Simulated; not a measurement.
Tc IV, 40 electrons, occupied as [Kr] 4d4.

Calculated with a radial shooting solver on a logarithmic mesh with Libxc functionals: scalar-relativistic Kohn-Sham, SOGGA, spin-unpolarised, spherical densities, finite nucleus; Fermi nuclear charge, rms radius 4.4112 fm.

Energy parts (hartree):
part                        energy
total                  -4281.06995
kinetic                 4420.37270
electron-nucleus      -10275.57323
Hartree                 1698.90679
exchange-correlation    -124.77622

Orbitals (lengths in bohr, moments of r in powers of bohr; r(90%) holds 90 % of the orbital's charge):
orbital  occ.  eigenvalue (hartree)  r(90%)     <r^2>   <1/r>
1s          2             -767.5442  0.0615  0.001588   44.68
2s          2             -110.4842   0.231   0.02640   10.08
2p          6             -99.02378   0.212   0.02077   9.791
3s          2             -20.16837   0.614    0.1978   3.478
3p          6             -16.40587   0.629    0.2018   3.311
3d         10             -10.31137   0.636    0.1910   3.082
4s          2              -3.80279    1.53     1.252   1.299
4p          6              -2.76455    1.71     1.530   1.163
4d          4              -1.28737    2.34     2.702  0.8693

The highest occupied level is 4d at -35.031 eV. Summed over all electrons, <r^2> = 26.19 bohr^2, which gives a Langevin (diamagnetic) susceptibility term of -20.7 x 10^-6 cm^3/mol. The density falls to 0.001 e/bohr^3 at r = 3.26 bohr.

The run behind this took 0.13 s (wall time) on one thread (processor not recorded).
